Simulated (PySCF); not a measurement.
Theory: structure optimised with GFN2-xTB, PBE0/pcSseg-1 with gauge-including orbitals, in PySCF 2.14.0 with density-fitted response routines (no solvent model, averaged over atoms made equivalent by symmetry, fast rotation or ring inversion, one computed conformer, non-relativistic).

Scale: 1H, 13C against TMS (reference shieldings calculated alike). Acid and N–H amide carbonyl carbons lie up to 10 ppm further downfield in solution (hydrogen bonding). Shifts are as computed. Against solution values, carbons near 30 ppm lie about +3 ppm off and those near 130 ppm about +5 ppm; carbons on Cl a further +6 ppm. Of 1211 compounds with measured shifts, 218 miss one by over three times the rms of a fit or turn the order of signals round; such compounds aren't used in these exercises. Carbons bonded to Cl come out too deshielded. OH and NH positions are gas-phase values without hydrogen bonding to other molecules.

**Question.** Order these molecules by the shift of their most shielded carbon, lowest δ first.
A. O=C(O)[SiH]1C=C[SiH2]C=C1
B. C#C[Si@]1(C)C[C@@H](COC)C1
C. CC1=C(C(Cl)(Cl)Cl)OCC1
D. Cc1ccc(CO)cc1

**Answer.** B (-1.2 ppm, methyl carbon bonded to Si), C (15.9 ppm, allylic methyl carbon), D (24.0 ppm, methyl carbon on an aromatic ring), A (152.1 ppm, alkene CH).

**Question.** Order these molecules by the shift of their most deshielded carbon-bound hydrogen, lowest δ first.
A. C#C[Si@]1(C)C[C@@H](COC)C1
B. C[C@@H]1C[C@H]2C[C@@H]1[C@@H]2C#N
C. O=C(O)[SiH]1C=C[SiH2]C=C1
D. CC1=C(C(Cl)(Cl)Cl)OCC1

**Answer.** B (2.62 ppm, hydrogen on an sp3 CH2 in a ring), A (3.56 ppm, hydrogen on a methyl carbon bonded to O), D (4.52 ppm, hydrogen on an sp3 CH2 bonded to O), C (7.64 ppm, hydrogen on an alkene CH).

**Question.** How many 13C and 1H signals does each give (equivalence by symmetry and fast rotation, but not about amide C–N or C=N bonds)? `Cc1ccc(CO)cc1`, `C#C[Si@]1(C)C[C@@H](COC)C1`, `C[C@@H]1C[C@H]2C[C@@H]1[C@@H]2C#N`, `CC1=C(C(Cl)(Cl)Cl)OCC1`, `O=C(O)[SiH]1C=C[SiH2]C=C1`

**Answer.** Cc1ccc(CO)cc1: 6 C, 5 H; C#C[Si@]1(C)C[C@@H](COC)C1: 7 C, 7 H; C[C@@H]1C[C@H]2C[C@@H]1[C@@H]2C#N: 8 C, 9 H; CC1=C(C(Cl)(Cl)Cl)OCC1: 6 C, 3 H; O=C(O)[SiH]1C=C[SiH2]C=C1: 3 C, 6 H.

Run times: 5 timed runs behind this (PBE0/pcSseg-1 NMR shielding; inputs of 17 to 24 atoms) needed 32 s to 1.8 min of wall time each (median 70 s), on one thread of Intel Xeon Platinum 8259CL or Intel Xeon at 2.7 GHz (where recorded). Some hosts were shared with other jobs, which can slow a run.
